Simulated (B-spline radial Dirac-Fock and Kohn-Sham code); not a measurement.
**What relativity does to the binding energies of Rf⁷⁸⁺**

System: the Rf⁷⁸⁺ ion, [Ar] 3d8 (predicted ground configuration).

Both columns are ΔSCF binding energies of the configuration average from a radial atomic solver: non-relativistic Hartree-Fock with a point nucleus, and Dirac-Fock with a finite nucleus and the Coulomb interaction alone, averaged over the two j levels with weights 2j+1.

```
shell  Hartree-Fock (eV)  Dirac-Fock (eV)  shift (eV)  shift (%)
   1s           136174.1         164117.4   +27943.30     +20.52
   2s            29048.5          37144.2    +8095.66     +27.87
   2p            28394.1          31355.2    +2961.11     +10.43
   3s            11418.4          13771.7    +2353.24     +20.61
   3p            11113.1          12124.8    +1011.65      +9.10
   3d            10597.5          10724.4     +126.92      +1.20
```

Relativity binds 1s, 2s, 2p, 3s, 3p, 3d more strongly, among those listed most of all 2s in relative terms.

Values without a named source are computed, but for edge energies of neutral atoms, which are taken from tables.
